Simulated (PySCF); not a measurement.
Ligands exchanged one at a time, In OCH3-N(CH3)2. All species are isolated molecules in the gas phase. One relaxed conformer stands for each flexible species; it need not be the lowest. Strings in code marks are SMILES.

The HOMO from two functionals at the same geometries (PBE0-D4/def2-SVP), both in PySCF: PBE-D3(BJ)/def2-TZVP and PBE0-D4/def2-TZVP. 

```
species                                                       PBE-D3(BJ)/def2-TZVP (eV)
------------------------------------------------------------  -------------------------
0 of 3 OCH3 replaced by N(CH3)2 (`[O]([In]([O]C)[O]C)C`)                          -6.07
1 of 3 OCH3 replaced by N(CH3)2 (`C[O][In]([O]C)[N](C)C`)                         -4.94
2 of 3 OCH3 replaced by N(CH3)2 (`C[O][In]([N](C)C)[N](C)C`)                      -4.55
3 of 3 OCH3 replaced by N(CH3)2                                                   -4.39
```

What does PBE0-D4/def2-TZVP give for each?


- 0 of 3 OCH3 replaced by N(CH3)2 (`[O]([In]([O]C)[O]C)C`): -7.63
- 1 of 3 OCH3 replaced by N(CH3)2 (`C[O][In]([O]C)[N](C)C`): -6.21
- 2 of 3 OCH3 replaced by N(CH3)2 (`C[O][In]([N](C)C)[N](C)C`): -5.80
- 3 of 3 OCH3 replaced by N(CH3)2: -5.63
Over these rows, drawn at random from the members with no instability flagged (it was tested for open shells, ions and some series alone), PBE minus PBE0-D4: mean +1.33 eV, from +1.24 eV to +1.56 eV.
